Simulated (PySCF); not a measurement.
Level of theory: PBE-D3(BJ)/def2-TZVP // PBE0-D3(BJ)/def2-SVP (PySCF). Isolated molecules, 0 K electronic values unless said otherwise. One relaxed conformer stands for a flexible species; it need not be the lowest. 

Reference species (SMILES): `C[N]([In]([N](C)C)[N](C)C)C` (neutral, multiplicity 1).

```json
{
 "HOMO": "-4.39 eV",
 "S1 oscillator strength": "0.007"
}
```

Changed species: `[In]([I])([I])[I]` (3 of 3 N(CH3)2 replaced by I; the reference has 0 of 3 N(CH3)2 replaced by I).

**Question.** Give the shifts of the HOMO and S1 oscillator strength.

**Answer.** the HOMO falls by 2.32 eV, to -6.71 eV; the S1 oscillator strength is nearly the same.
